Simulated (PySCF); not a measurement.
PySCF job for ZnFCl, SMILES [F][Zn][Cl], HF/def2-TZVPD. Geometry: r2SCAN-D4/def2-TZVP.

```python
import numpy as np
from pyscf import gto, scf, dft, lo
from pyscf.data import radii
from pyscf.prop.polarizability import rks as pol

mol = gto.M(
    atom='''
    Zn    0.00000000    0.00000000   -0.34799878
    F     0.00000000    0.00000000   -2.08189365
    Cl    0.00000000    0.00000000    1.71629449
    ''',
    basis='def2-TZVPD',
    charge=0,
    spin=0,
    symmetry=True,
    symmetry_subgroup='C2v',
    max_memory=1600,
    verbose=4,
)
mf = scf.RHF(mol).density_fit(auxbasis='def2-universal-jkfit')
mf.conv_tol = 1e-10
mf.max_cycle = 100
mf.kernel()
mf.analyze()

# [left out here: the lines that compute and print the populations, bond orders and multipoles]
```

Log of the run:

```
PySCF version 2.14.0

[INPUT] verbose = 4
[INPUT] num. atoms = 3
[INPUT] num. electrons = 56
[INPUT] charge = 0
[INPUT] spin (= nelec alpha-beta = 2S) = 0
[INPUT] symmetry True subgroup C2v
[INPUT] Mole.unit = angstrom
[INPUT] Symbol           X                Y                Z      unit          X                Y                Z       unit  Magmom
[INPUT]  1 Zn     0.000000000000   0.000000000000  -0.347998780000 AA    0.000000000000   0.000000000000  -0.657622385883 Bohr   0.0
[INPUT]  2 F      0.000000000000   0.000000000000  -2.081893650000 AA    0.000000000000   0.000000000000  -3.934208818971 Bohr   0.0
[INPUT]  3 Cl     0.000000000000   0.000000000000   1.716294490000 AA    0.000000000000   0.000000000000   3.243326535200 Bohr   0.0

nuclear repulsion = 234.456761642878
point group symmetry = Coov, use subgroup C2v
symmetry origin: [0.00000000e+00 0.00000000e+00 2.69960854e-09]
symmetry axis x: [1. 0. 0.]
symmetry axis y: [0. 1. 0.]
symmetry axis z: [0. 0. 1.]
num. orbitals of irrep A1 = 60
num. orbitals of irrep A2 = 13
num. orbitals of irrep B1 = 32
num. orbitals of irrep B2 = 32
number of shells = 47
number of NR pGTOs = 225
number of NR cGTOs = 137
basis = def2-TZVPD
ecp = {}


[settings echo left out]
init E= -2336.48727623346
HOMO (B2) = -0.452926336018548  LUMO (A1) = -0.0710229721217743  gap/eV = 10.39212
cycle= 1 E= -2336.81097590632  delta_E= -0.324  |g|= 0.674  |ddm|= 1.56
HOMO (B2) = -0.460063125046551  LUMO (A1) = 0.0202230922391308  gap/eV = 13.06925
cycle= 2 E= -2336.85095187001  delta_E= -0.04  |g|= 0.639  |ddm|= 0.621
HOMO (B2) = -0.469070901158094  LUMO (A1) = 0.0282387828770739  gap/eV = 13.53249
cycle= 3 E= -2336.89129161261  delta_E= -0.0403  |g|= 0.0673  |ddm|= 0.226
HOMO (B2) = -0.470649847059745  LUMO (A1) = 0.0316370701104732  gap/eV = 13.66792
cycle= 4 E= -2336.89203162733  delta_E= -0.00074  |g|= 0.0323  |ddm|= 0.0572
HOMO (B2) = -0.468987131107708  LUMO (A1) = 0.0330950377992726  gap/eV = 13.66235
[...]
MO #30 (B1 #7), energy= 0.0366755460619164 occ= 0
MO #31 (B2 #7), energy= 0.0366755460619128 occ= 0
MO #32 (A1 #17), energy= 0.0544201489324049 occ= 0
MO #33 (A1 #18), energy= 0.0911933713201702 occ= 0
MO #34 (B1 #8), energy= 0.106093276830677 occ= 0
MO #35 (B2 #8), energy= 0.106093276830677 occ= 0
MO #36 (B1 #9), energy= 0.121868585669889 occ= 0
MO #37 (B2 #9), energy= 0.121868585669903 occ= 0
MO #38 (A1 #19), energy= 0.171675318263335 occ= 0
MO #39 (A1 #20), energy= 0.200794090381428 occ= 0
MO #40 (B1 #10), energy= 0.218039422401034 occ= 0
MO #41 (B2 #10), energy= 0.218039422401034 occ= 0
MO #42 (A1 #21), energy= 0.237985616677496 occ= 0
MO #43 (A1 #22), energy= 0.253754598625944 occ= 0
MO #44 (A2 #2), energy= 0.253754598625985 occ= 0
MO #45 (A1 #23), energy= 0.296657920117917 occ= 0
MO #46 (B1 #11), energy= 0.308076413037574 occ= 0
MO #47 (B2 #11), energy= 0.308076413037584 occ= 0
MO #48 (A1 #24), energy= 0.357729057477932 occ= 0
MO #49 (A1 #25), energy= 0.37839810128123 occ= 0
MO #50 (A2 #3), energy= 0.378398101281233 occ= 0
MO #51 (B1 #12), energy= 0.415038675449463 occ= 0
MO #52 (B2 #12), energy= 0.41503867544947 occ= 0
MO #53 (A1 #26), energy= 0.501933621684998 occ= 0
MO #54 (B1 #13), energy= 0.524950329434807 occ= 0
MO #55 (B2 #13), energy= 0.524950329434818 occ= 0
MO #56 (A1 #27), energy= 0.6195164147207 occ= 0
MO #57 (A1 #28), energy= 0.633231050588367 occ= 0
MO #58 (A1 #29), energy= 0.678207564673158 occ= 0
MO #59 (A2 #4), energy= 0.678207564673066 occ= 0
MO #60 (B1 #14), energy= 0.701614468976624 occ= 0
MO #61 (B2 #14), energy= 0.701614468976633 occ= 0
MO #62 (A1 #30), energy= 0.75904394670006 occ= 0
MO #63 (A1 #31), energy= 0.796336915009543 occ= 0
MO #64 (A2 #5), energy= 0.796336915009495 occ= 0
MO #65 (B1 #15), energy= 0.805159032354968 occ= 0
MO #66 (B2 #15), energy= 0.805159032354965 occ= 0
MO #67 (A1 #32), energy= 0.805305321264892 occ= 0
MO #68 (B1 #16), energy= 0.856275289188298 occ= 0
MO #69 (B2 #16), energy= 0.856275289188297 occ= 0
MO #70 (A1 #33), energy= 1.00118815992195 occ= 0
MO #71 (B1 #17), energy= 1.19391114614808 occ= 0
MO #72 (B2 #17), energy= 1.19391114614804 occ= 0
MO #73 (A1 #34), energy= 1.25795483433153 occ= 0
MO #74 (A1 #35), energy= 1.38079455947835 occ= 0
MO #75 (A2 #6), energy= 1.38079455947835 occ= 0
MO #76 (A1 #36), energy= 1.38995699177695 occ= 0
MO #77 (B1 #18), energy= 1.48882299135915 occ= 0
MO #78 (B2 #18), energy= 1.48882299135916 occ= 0
MO #79 (A1 #37), energy= 1.61485348456713 occ= 0
MO #80 (A1 #38), energy= 1.82064916910479 occ= 0
MO #81 (A1 #39), energy= 2.25570767757043 occ= 0
MO #82 (A2 #7), energy= 2.25570767757033 occ= 0
MO #83 (B1 #19), energy= 2.31347067896098 occ= 0
MO #84 (B2 #19), energy= 2.31347067896097 occ= 0
MO #85 (A1 #40), energy= 2.32066736626272 occ= 0
MO #86 (A1 #41), energy= 2.36140479403505 occ= 0
MO #87 (A1 #42), energy= 2.40678015931798 occ= 0
MO #88 (A2 #8), energy= 2.40678015931776 occ= 0
MO #89 (B1 #20), energy= 2.41172327678563 occ= 0
MO #90 (B2 #20), energy= 2.41172327678564 occ= 0
MO #91 (B1 #21), energy= 2.54272669303805 occ= 0
MO #92 (B2 #21), energy= 2.54272669303804 occ= 0
MO #93 (A1 #43), energy= 2.59792940278812 occ= 0
MO #94 (A2 #9), energy= 2.59792940278805 occ= 0
MO #95 (B1 #22), energy= 2.65993718932876 occ= 0
MO #96 (B2 #22), energy= 2.65993718932878 occ= 0
MO #97 (B1 #23), energy= 2.71668477971103 occ= 0
MO #98 (B2 #23), energy= 2.71668477971104 occ= 0
MO #99 (A1 #44), energy= 2.7485673840467 occ= 0
MO #100 (B1 #24), energy= 2.77710037766477 occ= 0
MO #101 (B2 #24), energy= 2.77710037766476 occ= 0
MO #102 (A1 #45), energy= 3.2778854474575 occ= 0
MO #103 (A1 #46), energy= 3.37810488384257 occ= 0
MO #104 (B1 #25), energy= 3.9659107913197 occ= 0
MO #105 (B2 #25), energy= 3.9659107913197 occ= 0
MO #106 (A1 #47), energy= 4.23134347868627 occ= 0
MO #107 (A1 #48), energy= 4.74423666187475 occ= 0
MO #108 (A1 #49), energy= 4.81931545525674 occ= 0
MO #109 (A1 #50), energy= 5.31043954066423 occ= 0
MO #110 (A2 #10), energy= 5.31043954066429 occ= 0
MO #111 (B1 #26), energy= 5.46608528183868 occ= 0
MO #112 (B2 #26), energy= 5.4660852818387 occ= 0
MO #113 (A1 #51), energy= 6.10936178566607 occ= 0
MO #114 (B1 #27), energy= 6.98301455954253 occ= 0
MO #115 (B2 #27), energy= 6.98301455954254 occ= 0
MO #116 (A1 #52), energy= 6.99067559032716 occ= 0
MO #117 (A2 #11), energy= 6.99067559032768 occ= 0
MO #118 (B1 #28), energy= 7.00787412591582 occ= 0
MO #119 (B2 #28), energy= 7.00787412591596 occ= 0
MO #120 (A1 #53), energy= 7.07810910309564 occ= 0
MO #121 (A1 #54), energy= 7.44422970729506 occ= 0
MO #122 (A2 #12), energy= 7.44422970729498 occ= 0
MO #123 (B1 #29), energy= 7.45876062914845 occ= 0
MO #124 (B2 #29), energy= 7.45876062914844 occ= 0
MO #125 (B1 #30), energy= 7.49621808386482 occ= 0
MO #126 (B2 #30), energy= 7.49621808386483 occ= 0
MO #127 (A1 #55), energy= 7.60535219704904 occ= 0
MO #128 (A1 #56), energy= 9.12321036259254 occ= 0
MO #129 (A2 #13), energy= 9.1232103625925 occ= 0
MO #130 (B1 #31), energy= 9.18496423630361 occ= 0
MO #131 (B2 #31), energy= 9.1849642363036 occ= 0
MO #132 (A1 #57), energy= 9.43119325909156 occ= 0
MO #133 (B1 #32), energy= 11.5665424538473 occ= 0
MO #134 (B2 #32), energy= 11.5665424538473 occ= 0
MO #135 (A1 #58), energy= 11.8590227111556 occ= 0
MO #136 (A1 #59), energy= 25.7760465985685 occ= 0
MO #137 (A1 #60), energy= 59.0507091084502 occ= 0
 ** Mulliken pop on meta-lowdin orthogonal AOs  **
 ** Mulliken pop  **
pop of  0 Zn 1s           1.99999
pop of  0 Zn 2s           1.99985
pop of  0 Zn 3s           1.99926
pop of  0 Zn 4s           0.45592
pop of  0 Zn 5s           0.00730
pop of  0 Zn 6s           0.00123
pop of  0 Zn 2px          1.99998
pop of  0 Zn 2py          1.99998
pop of  0 Zn 2pz          1.99998
pop of  0 Zn 3px          1.99985
pop of  0 Zn 3py          1.99985
pop of  0 Zn 3pz          1.99992
pop of  0 Zn 4px          0.00802
pop of  0 Zn 4py          0.00802
pop of  0 Zn 4pz          0.01111
pop of  0 Zn 5px          0.00254
pop of  0 Zn 5py          0.00254
pop of  0 Zn 5pz          0.00822
pop of  0 Zn 6px          0.00069
pop of  0 Zn 6py          0.00069
pop of  0 Zn 6pz          0.00012
pop of  0 Zn 7px          0.00014
pop of  0 Zn 7py          0.00014
pop of  0 Zn 7pz          0.00003
pop of  0 Zn 3dxy         1.99990
pop of  0 Zn 3dyz         1.99909
pop of  0 Zn 3dz^2        1.96266
pop of  0 Zn 3dxz         1.99909
pop of  0 Zn 3dx2-y2      1.99990
pop of  0 Zn 4dxy         0.00004
pop of  0 Zn 4dyz         0.00242
pop of  0 Zn 4dz^2        0.00175
pop of  0 Zn 4dxz         0.00242
pop of  0 Zn 4dx2-y2      0.00004
pop of  0 Zn 5dxy         0.00001
pop of  0 Zn 5dyz         0.00168
pop of  0 Zn 5dz^2        0.00031
pop of  0 Zn 5dxz         0.00168
pop of  0 Zn 5dx2-y2      0.00001
pop of  0 Zn 6dxy         0.00003
pop of  0 Zn 6dyz         0.00023
pop of  0 Zn 6dz^2        0.00044
pop of  0 Zn 6dxz         0.00023
pop of  0 Zn 6dx2-y2      0.00003
pop of  0 Zn 4f-3         0.00000
pop of  0 Zn 4f-2         0.00000
pop of  0 Zn 4f-1         0.00001
pop of  0 Zn 4f+0         0.00003
pop of  0 Zn 4f+1         0.00001
pop of  0 Zn 4f+2         0.00000
pop of  0 Zn 4f+3         0.00000
pop of  1 F 1s            1.99999
pop of  1 F 2s            1.95022
pop of  1 F 3s            0.00406
pop of  1 F 4s            0.00070
pop of  1 F 5s            0.00044
pop of  1 F 6s            0.00037
pop of  1 F 2px           1.98429
pop of  1 F 2py           1.98429
pop of  1 F 2pz           1.86846
pop of  1 F 3px           0.00577
pop of  1 F 3py           0.00577
pop of  1 F 3pz           0.00392
pop of  1 F 4px           0.00077
pop of  1 F 4py           0.00077
pop of  1 F 4pz           0.00380
pop of  1 F 5px           0.00036
pop of  1 F 5py           0.00036
pop of  1 F 5pz           0.00161
pop of  1 F 3dxy          0.00000
pop of  1 F 3dyz          0.00182
pop of  1 F 3dz^2         0.00310
pop of  1 F 3dxz          0.00182
pop of  1 F 3dx2-y2       0.00000
pop of  1 F 4dxy          0.00000
pop of  1 F 4dyz          0.00124
pop of  1 F 4dz^2         0.00108
pop of  1 F 4dxz          0.00124
pop of  1 F 4dx2-y2       0.00000
pop of  1 F 5dxy          0.00000
pop of  1 F 5dyz          0.00086
pop of  1 F 5dz^2         0.00026
pop of  1 F 5dxz          0.00086
pop of  1 F 5dx2-y2       0.00000
pop of  1 F 4f-3          0.00000
pop of  1 F 4f-2          0.00000
pop of  1 F 4f-1          0.00002
pop of  1 F 4f+0          0.00004
pop of  1 F 4f+1          0.00002
pop of  1 F 4f+2          0.00000
pop of  1 F 4f+3          0.00000
pop of  2 Cl 1s           2.00000
pop of  2 Cl 2s           1.99995
pop of  2 Cl 3s           1.93554
pop of  2 Cl 4s           0.00261
pop of  2 Cl 5s           0.00065
pop of  2 Cl 6s           0.00043
pop of  2 Cl 2px          2.00000
pop of  2 Cl 2py          2.00000
pop of  2 Cl 2pz          1.99999
pop of  2 Cl 3px          1.98114
pop of  2 Cl 3py          1.98114
pop of  2 Cl 3pz          1.75477
pop of  2 Cl 4px          0.00206
pop of  2 Cl 4py          0.00206
pop of  2 Cl 4pz          0.00046
pop of  2 Cl 5px          0.00014
pop of  2 Cl 5py          0.00014
pop of  2 Cl 5pz          0.00285
pop of  2 Cl 6px          0.00010
pop of  2 Cl 6py          0.00010
pop of  2 Cl 6pz          0.00060
pop of  2 Cl 7px          0.00008
pop of  2 Cl 7py          0.00008
pop of  2 Cl 7pz          0.00034
pop of  2 Cl 3dxy         0.00001
pop of  2 Cl 3dyz         0.00462
pop of  2 Cl 3dz^2        0.01347
pop of  2 Cl 3dxz         0.00462
pop of  2 Cl 3dx2-y2      0.00001
pop of  2 Cl 4dxy         0.00000
pop of  2 Cl 4dyz         0.00143
pop of  2 Cl 4dz^2        0.00093
pop of  2 Cl 4dxz         0.00143
pop of  2 Cl 4dx2-y2      0.00000
pop of  2 Cl 5dxy         0.00000
pop of  2 Cl 5dyz         0.00039
pop of  2 Cl 5dz^2        0.00055
pop of  2 Cl 5dxz         0.00039
pop of  2 Cl 5dx2-y2      0.00000
pop of  2 Cl 4f-3         0.00000
pop of  2 Cl 4f-2         0.00000
pop of  2 Cl 4f-1         0.00026
pop of  2 Cl 4f+0         0.00069
pop of  2 Cl 4f+1         0.00026
pop of  2 Cl 4f+2         0.00000
pop of  2 Cl 4f+3         0.00000
 [note: PySCF takes these on meta-Lowdin orbitals]
 ** Mulliken atomic charges  **
charge of    0Zn =      1.52259
charge of    1F =     -0.82834
charge of    2Cl =     -0.69425
Dipole moment(X, Y, Z, Debye):  0.00000,  0.00000,  0.56906
Mulliken charges [ 1.0792 -0.7304 -0.3488] spin [0. 0. 0.]
lowdin charges [ 0.6683 -0.5888 -0.0796] spin [0. 0. 0.]
meta_lowdin charges [ 1.5226 -0.8283 -0.6943] spin [0. 0. 0.]
IAO charges [ 1.5706 -0.8412 -0.7294] spin [0. 0. 0.]
bond order Zn1-F2: Mayer 0.414, Wiberg (Lowdin) 1.119
bond order Zn1-Cl3: Mayer 1.015, Wiberg (Lowdin) 1.665
bond order F2-Cl3: Mayer 0.001, Wiberg (Lowdin) 0.128
dipole / D [0.     0.     0.5691] traceless quadrupole (Buckingham) / D A [[  7.6437   0.       0.    ]
 [  0.       7.6437   0.    ]
 [  0.       0.     -15.2875]]
ESP charges [ 1.0618 -0.5924 -0.4693]
Isotropic polarizability 30.1505868242
Polarizability anisotropy 10.706803372
```

The calculation finished and met its thresholds.

Cost: about 7 core-seconds (a rough figure).
